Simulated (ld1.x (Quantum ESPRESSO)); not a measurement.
# Plane-wave convergence, TM potential for Cm

curium (Cm), norm-conserving Troullier–Martins (Kleinman–Bylander form), made with ld1.x (Quantum ESPRESSO) 7.5 (PBE, scalar-relativistic). Core [Xe] 4f14 5d10, reference 5f7 6s2 6p6 6d1.5 7s1.5 7p0. Waves: 6p (bound): rc 2.95 bohr; 6d (bound): rc 4.10 bohr; 5f (bound): rc 0.90 bohr; 6s (bound): rc 1.30 bohr. Local part: the s channel. Core correction: none.

Occupied shells without a wave of their own: 7s. They enter only through the test configuration that unscreens the potential.

The pseudo-atom Hamiltonian at the reference potential is diagonalised in spherical Bessel functions j_l(qr) that vanish at 20 bohr, with q² up to the cutoff. All-electron valence levels (Ry): 6p -1.8796, 7p -0.0791, 6d -0.1327, 5f -0.4707, 6s -4.0891, 7s -0.3224.

How do the lowest levels (Ry) of each channel move with the cutoff, and are there ghosts?

```
cutoff (Ry)     p #1     p #2     d #1    d #2     f #1    f #2     s #1     s #2     s #3  Σ f·Δε (mRy)
          8  -1.8409  -0.0773  -0.1276  0.0488   0.0924  0.2041  -3.2449  -0.2318   0.0077        6011.7
         18  -1.8794  -0.0819  -0.1327  0.0483   0.0923  0.2036  -3.9564  -0.3074  -0.0037        4236.5
         35  -1.8797  -0.0823  -0.1327  0.0483   0.0923  0.2029  -4.0348  -0.3221  -0.0058        4055.5
         55  -1.8797  -0.0824  -0.1327  0.0483   0.0921  0.2007  -4.0808  -0.3265  -0.0063        3956.1
         90  -1.8797  -0.0824  -0.1327  0.0483  -0.1223  0.0928  -4.0872  -0.3275  -0.0065        2440.8
        140  -1.8797  -0.0824  -0.1327  0.0483  -0.4065  0.0926  -4.0892  -0.3277  -0.0065         446.8
        230  -1.8797  -0.0824  -0.1327  0.0483  -0.4689  0.0926  -4.0893  -0.3277  -0.0065           9.8
        400  -1.8797  -0.0824  -0.1327  0.0483  -0.4703  0.0926  -4.0893  -0.3277  -0.0065           0.0
```

Result: no extra level below or beside the all-electron valence levels (p, d, f, s tested); 10 mRy is reached at 230 Ry and 1 mRy at 300 Ry.

Run time: the calculation behind this took 3.7 s on one thread (processor not recorded).
